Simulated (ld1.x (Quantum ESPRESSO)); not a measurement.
Results of a calculation; reference values are marked as such.
# Potentials for astatine (At) compared

Generated with ld1.x 7.5 (TM, RRKJ, ultrasoft, PAW), atompaw 4.2 or ONCVPSP 4.0.1. The cutoff is in Ry: for ld1.x and atompaw files where the sum of valence levels is converged to 10 mRy in a Bessel basis, for ONCV files where the hardest occupied wave has 1 mHa per electron of residual kinetic energy. The error is the largest all-electron minus pseudo excitation energy over each file’s own four to seven test configurations (ionisations up to +4, promotions, holes and added fractions of an electron), all of which were solved. The labels leave out finer settings (local radius, basis sizes, second energies), which also bear on the numbers. Spin-polarised tests are not counted. The rows are a selection from randomly drawn settings: files with unsolved tests, undetermined cutoffs or missed reference levels are left out.

A true bound ghost makes a file unfit for plane-wave use even where its test errors are small: the radial tests pick states by their node count and pass the ghost by.

| potential | cutoff (Ry) | largest error (meV) | bound ghosts |
| --- | --- | --- | --- |
| TM, PBEsol, fully relativistic, rc 1.30/2.00/1.05 (spd), local s, core correction yes, reference 5d10 6s2 6p5 | 140 | +38 | p1/2 |
| TM semilocal, PBE, scalar-relativistic, rc 1.60/2.30/1.10 (spd), local d, core correction no, reference 5d10 6s2 6p5 | 110 | -181 | none |

(1) Fill in the row for At: TM, PBE, scalar-relativistic, rc 1.70/2.20/1.55 (spd), local s, core correction no, reference 5d10 6s2 6p4.

(2) Fill in the row for At: TM, PBEsol, scalar-relativistic, rc 1.65/1.95/1.35 (spd), local s, core correction yes, reference 5d10 6s1 6p6.

(3) Fill in the row for At: TM, Wu–Cohen, scalar-relativistic, rc 1.70/1.85/1.65 (spd), local s, core correction yes, reference 5d10 6s2 6p4.5.

Answers

(1) cutoff 70 Ry, largest error -321 meV, bound ghosts: none.

(2) cutoff 70 Ry, largest error -39 meV, bound ghosts: none.

(3) cutoff 70 Ry, largest error -270 meV, bound ghosts: none.

Cost: 5 timed runs behind this needed 1.8 to 2.8 s of wall time each (median 2.2 s), on one thread (processor not recorded).
